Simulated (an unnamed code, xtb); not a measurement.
## Isomers of C3H8F2OSi in order of energy

5 gas-phase structures of C3H8F2OSi, from a drawn sample of its isomers (lower ones may exist). Each was relaxed with GFN2-xTB; where two conformers were screened, the lower at r2SCAN-D4/def2-SVP is listed:

A. `CO[C@H](CF)[SiH2]F`, a singlet
B. `COC[C@H](F)[SiH2]F`, a singlet
C. `FC(F)CCO[SiH3]`, a singlet
D. `C[SiH2]OCC(F)F`, a singlet
E. `CCO[SiH2]C(F)F`, a singlet

Which do you expect lowest at r2SCAN-D4/def2-SVP, and how would the others follow?

Calculated order at r2SCAN-D4/def2-SVP: D (0.0), A (5.9), B (7.2), C (8.0), E (13.6) kcal/mol. Less than 1 kcal/mol parts B and C, so the order within that pair means little.

Energies above the lowest of each column, in kcal/mol; the last columns are at B3LYP-D3(BJ)/def2-SVP geometries (a dash: not run or not comparable):

```
structure  GFN2-xTB  HF/STO-3G  r2SCAN-D4/def2-SVP  B3LYP-D3(BJ)/def2-SVP  CCSD(T)/def2-SVP + ΔMP2/def2-TZVPP
        D       8.9        0.0                 0.0                    0.0                                 0.0
        A       4.7       10.8                 5.9                    6.8                                 4.1
        B       4.9       12.1                 7.2                    7.1                                 5.2
        C       0.0       10.7                 8.0                    8.3                                 8.1
        E      10.1       10.4                13.6                   13.2                                   –
```

CCSD(T)/def2-SVP + ΔMP2/def2-TZVPP puts D lowest of those it was run on; GFN2-xTB picks C. Flexible structures stand in one conformer each, not always the lowest. Frequencies (GFN2-xTB) were run for A, B, C, D alone. The ΔMP2 step shifts differences by up to 3.9 kcal/mol, which makes them less sure. ΔMP2 is the change of the MP2 energy from the smaller to the larger basis.

Over these structures GFN2-xTB departs from r2SCAN-D4/def2-SVP by 4.1 kcal/mol on average once a common shift is removed. The r2SCAN-D4/def2-SVP energy: about 2.2 s on a shared host (unnamed code).

Hardware for the timed runs behind this: 4 threads of Arm Neoverse V1. The machines were shared, and the unnamed code was a development build.
